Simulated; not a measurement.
**Molecular dynamics of CH8ClNOSi2**

Input:

```yaml
crystal:
  periodic: [false, false, false]
  atoms:
    - { symbol: "N", position_ang: [-1.873011, 0.129774, 0.095037] }
    - { symbol: Si, position_ang: [-0.155015, 0.006586, 0.267229] }
    - { symbol: Si, position_ang: [0.487865, -2.166131, 0.364018] }
    - { symbol: Cl, position_ang: [0.529848, 1.001366, 2.063756] }
    - { symbol: C, position_ang: [0.644551, 1.14721, -1.038051] }
    - { symbol: O, position_ang: [0.490994, 2.57617, -0.718797] }
    - { symbol: H, position_ang: [-2.252011, 1.096105, -0.006131] }
    - { symbol: H, position_ang: [-2.461902, -0.371247, 0.794103] }
    - { symbol: H, position_ang: [1.901885, -2.250217, 0.640581] }
    - { symbol: H, position_ang: [0.217922, -2.805013, -0.903073] }
    - { symbol: H, position_ang: [-0.243417, -2.854627, 1.401584] }
    - { symbol: H, position_ang: [1.715464, 0.868398, -1.167975] }
    - { symbol: H, position_ang: [0.153487, 0.991872, -2.018374] }
    - { symbol: H, position_ang: [0.830439, 2.600455, 0.254892] }
basis:
  gaussian: { orbitals: STO-3G }
hamiltonian:
  xc: b3lyp
  dispersion: d4
md:
  timestep: 3.0
  n_steps: 112
  ensemble: nve
  temperature: 1000.0
  initial_velocities: maxwell_boltzmann
  seed: 471640
```

Launched with:

```bash
$ dft run input.yaml --threads 1 --pin off --max-ram 2048MiB --backend cpu --events-out ev --progress --plain --runs-dir out
```

It starts from a relaxed structure.

Output, in part (warnings, step lines):

```
md step     0: t =     0.00 fs  T =  1000.0 K  F+E_penalty+E_count = -32604.70878264 eV  E_kin = 1.551120 eV  conserved = -32603.15766265 eV  (22 SCF iters)
[... lines left out ...]
Error: SIGTERM received: run cancelled behind 797 evaluations of the mean field
```

The steps, from the saved trajectory:

```csv
time (fs),T (K),potential energy less start (eV),conserved less start (meV/atom)
0.0,1000,0.000,0.00
3.0,768,1.499,81.42
6.0,1128,2.385,184.54
9.0,942,5.812,408.70
12.0,1345,4.996,395.06
15.0,2484,3.810,436.53
18.0,6558912,137.010,736365.67
21.0,26710831,25.377,2961109.27
24.0,26711766,23.506,2961079.22
27.0,26722130,33.998,2962976.94
30.0,26776810,30.415,2968779.24
33.0,26776719,31.015,2968812.02
36.0,26776791,31.496,2968854.34
39.0,26777240,30.916,2968862.60
42.0,26779020,30.417,2969024.28
45.0,26784427,31.079,2969670.52
48.0,26801680,46.054,2972651.74
51.0,26869233,44.525,2980027.04
54.0,26869040,46.352,2980136.18
57.0,26872294,48.497,2980649.93
60.0,26872110,48.053,2980597.76
```

The run was cut off at its time limit. The conserved energy changed by up to 3e+06 meV per atom, so the integration failed: the time step of 3 fs is too long for the fastest motions that this run met, and the later frames carry no physical meaning.

Parted: N1–Si2 1.73 → 81.40 Å, N1–H7 1.04 → 105.63 Å, N1–H8 1.04 → 1224.90 Å, Si3–H10 1.44 → 20.47 Å, C5–H12 1.11 → 2.93 Å, C5–H13 1.11 → 7.97 Å. It ends as CH2ClOSi2 + H + H + H + H + H + H + N. Pairs count as bonded within 1.25 times the sum of covalent radii (0.12 Å more for H–H).

Last frame:

```xyz
14
Properties=species:S:1:pos:R:3
N 22.326 16.965 -76.432
Si 1.270 -0.047 0.331
Si 0.603 -2.038 0.866
Cl 0.300 1.142 2.009
C 0.871 1.405 -0.608
O 0.986 2.554 -0.862
H -46.409 -7.047 0.099
H -336.394 -228.196 1068.815
H 1.435 -3.311 0.446
H 2.908 -10.414 -17.669
H -0.688 -2.540 0.399
H 1.599 0.610 -3.333
H -5.953 0.058 -4.496
H 1.702 4.438 1.472
```

Time of the run: 11 min on 1 thread of AMD EPYC 7R43 64-Core Processor (Zen 3), with other jobs on the host, peak memory 0.2 GiB.
